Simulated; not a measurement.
Reactions of CH9BSi2 (`CB([SiH3])[SiH3]`).

Calculated with an electronic-structure code (gas phase, PBE0-D4/def2-TZVP geometries, no zero-point term in ΔE). CCSD(T)/CBS is the MP2 limit (def2-TZVPP, def2-QZVPP) plus CCSD(T) − MP2 in def2-TZVPP, frozen cores. This one scheme is used for every species. Functionals use def2-TZVPP. Open shells (•) are unrestricted, without spin–orbit coupling. def2 core potentials past Kr. For Br, Mo outer-core shells are correlated without core-valence functions, which leaves a few kJ/mol of doubt a bond. Scalar relativity is left out up to krypton. One conformer a species, not always the lowest.

```csv
reaction,ωB97M-V (kJ/mol),MP2/CBS(def2) (kJ/mol),B2PLYP (kJ/mol),HF/CBS(def2) (kJ/mol),CCSD(T)/CBS(def2) (kJ/mol)
`CB([SiH3])[SiH3]` + SiH₄ → `[SiH3]B([SiH3])[SiH3]` + CH₄,6,5,5,10,1
`CB([SiH3])[SiH3]` + `[AlH3]` → `[AlH2][B]([SiH3])[SiH3]` + CH₄,1,-1,-2,3,-6
`CB([SiH3])[SiH3]` + `[OH][Mo]([F])(=[S])([Cl])[Cl]` → `C[O][Mo]([F])(=[S])([Cl])[Cl]` + `[SiH3]B[SiH3]`,77,72,66,61,70
`CB([SiH3])[SiH3]` + `C=N` → `C=NB(C)[SiH3]` + SiH₄,-141,-146,-149,-132,-136
`CB([SiH3])[SiH3]` + `CC(N)O` → `CC(O)N[SiH3]` + `CB[SiH3]`,-59,-64,-60,-76,-56
`CB([SiH3])[SiH3]` + CH₃NH₂ → `CNB(C)[SiH3]` + SiH₄,-170,-173,-171,-164,-166
`CB([SiH3])[SiH3]` → `C[B][SiH3]`• + `[SiH3]`•,357,359,335,247,355
`CB([SiH3])[SiH3]` + HCl → `CB([SiH3])Cl` + SiH₄,-121,-125,-123,-129,-116
`CB([SiH3])[SiH3]` + `O[Si]Br` → `[SiH3]O[Si]Br` + `CB[SiH3]`,-110,-117,-115,-141,-110
`CB([SiH3])[SiH3]` → `C[SiH2]B[SiH3]`,10,9,10,5,9
```

Largest T1 diagnostic: 0.024, for `C[O][Mo]([F])(=[S])([Cl])[Cl]`.

Wall times of runs on species here (2 to 15 atoms): PBE0-D4/def2-TZVPP single point (23 runs), 0.2 to 9.6 s each on 2 to 8 threads, plus one NVIDIA H100 GPU for 2 of the runs; PBE0-D4/def2-TZVP vibrational analysis (19 runs), 1.5 s to 7.9 min each on 2 to 8 threads, plus one NVIDIA H100 GPU for 2 of the runs. They ran on various AMD EPYC, Arm Neoverse and Intel Xeon processors (where recorded). Some hosts and some GPUs were shared with other jobs. The program was a development build.
